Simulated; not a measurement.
Species: [In(CH3)3(NCH)] (charge 0, multiplicity 1).

### Question
Give a relaxed geometry from B3LYP-D3(BJ)/def2-SVP run with an electronic-structure code.

### Answer
Several could match; the one computed here: the end point of this relaxation (other conformers can exist).
Cartesian coordinates (Å) in one orientation:
```xyz
16

In     0.211     0.187    -0.415
C     -0.358    -1.524    -1.675
H     -1.453    -1.627    -1.726
H      0.069    -2.460    -1.282
H      0.018    -1.382    -2.701
C     -1.022     2.008    -0.437
H     -2.091     1.758    -0.528
H     -0.748     2.644    -1.294
H     -0.873     2.596     0.483
C      2.206     0.239     0.508
H      2.215     0.898     1.390
H      2.948     0.623    -0.211
H      2.523    -0.770     0.816
C     -1.440    -1.201     2.633
N     -0.930    -0.770     1.694
H     -1.919    -1.607     3.511
```
